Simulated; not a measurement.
W2C2. Charge 0, multiplicity 5. Geometry PBE0-D4/def2-TZVP; atoms count from 1.

```
atom    x (Å)    y (Å)    z (Å)
  W1  -0.4030  -1.0545   0.7423
  W2   0.4025   1.0543  -0.7429
  C3   0.9365  -0.7338  -0.5339
  C4  -0.9360   0.7340   0.5345
```

In the def2 sets W takes a core potential; there is no spin–orbit coupling. The charge 0 quintet is spin-contaminated (final ⟨S²⟩ up to 6.17, 6.00 for a pure state). The structure comes from a short search, and lower isomers may exist.

(1) Estimate the Mulliken populations from the PBE0/def2-TZVP orbitals of the program.

(2) Where does the spin sit?

(3) And the Mayer bond orders between heavy atoms (over 0.3)?

Results:

(1) 
```csv
atom,charge (e),spin (α − β),d electrons
W1,0.42,2.50,4.50
W2,0.42,2.50,4.50
C3,-0.42,-0.50,–
C4,-0.42,-0.50,–
```
Mulliken values depend strongly on the basis.

(2) Summed by element: W 5.00, C -1.00, of 4 unpaired in all. Largest on single atoms: W1 2.50, W2 2.50, C3 -0.50.

(3) W1–W2 0.86 (2.70 Å); W1–C3 1.72 (1.88 Å); W1–C4 1.72 (1.88 Å); W2–C3 1.72 (1.88 Å); W2–C4 1.72 (1.88 Å).
